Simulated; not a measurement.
Species: the antimony ion Sb4+. Configuration: [Kr] 4d10 5s1 (the NIST ground configuration).

Method: scalar-relativistic Kohn-Sham, revPBE, spin-unpolarised, spherical densities, finite nucleus; Fermi nuclear charge, rms radius 4.6802 fm; computed with a radial shooting solver on a logarithmic mesh with Libxc functionals.

Energy parts (hartree):
total: -6478.10672
kinetic: 6775.21381
electron-nucleus: -15592.85431
Hartree: 2508.72794
exchange-correlation: -169.19416

Orbitals (lengths in bohr, moments of r in powers of bohr):
1s: occ. 2; eigenvalue (hartree) -1115.290; <1/r> 54.32; <r> 0.02842
2s: occ. 2; eigenvalue (hartree) -171.0631; <1/r> 12.41; <r> 0.1226
2p: occ. 6; eigenvalue (hartree) -153.7275; <1/r> 11.92; <r> 0.1071
3s: occ. 2; eigenvalue (hartree) -34.81199; <1/r> 4.424; <r> 0.3305
3p: occ. 6; eigenvalue (hartree) -29.16058; <1/r> 4.210; <r> 0.3287
3d: occ. 10; eigenvalue (hartree) -20.54093; <1/r> 3.977; <r> 0.3054
4s: occ. 2; eigenvalue (hartree) -7.04183; <1/r> 1.758; <r> 0.7902
4p: occ. 6; eigenvalue (hartree) -5.31069; <1/r> 1.603; <r> 0.8504
4d: occ. 10; eigenvalue (hartree) -2.78671; <1/r> 1.311; <r> 1.011
5s: occ. 1; eigenvalue (hartree) -1.82105; <1/r> 0.6673; <r> 1.953
5p: occ. 0; eigenvalue (hartree) -1.42303; <1/r> 0.5743; <r> 2.245
5d: occ. 0; eigenvalue (hartree) -0.90718; <1/r> 0.4286; <r> 2.991
6s: occ. 0; eigenvalue (hartree) -0.82711; <1/r> 0.3412; <r> 3.865
4f: occ. 0; eigenvalue (hartree) -0.70276; <1/r> 0.4808; <r> 2.691

The highest occupied level is 5s at -49.553 eV. The density falls to 0.001 e/bohr^3 at r = 3.14 bohr. Summed over all electrons, <r^2> = 24.81 bohr^2, which gives a Langevin (diamagnetic) susceptibility term of -19.7 x 10^-6 cm^3/mol.

Timing: the run behind this took 0.13 s (wall time) on one thread (processor not recorded).
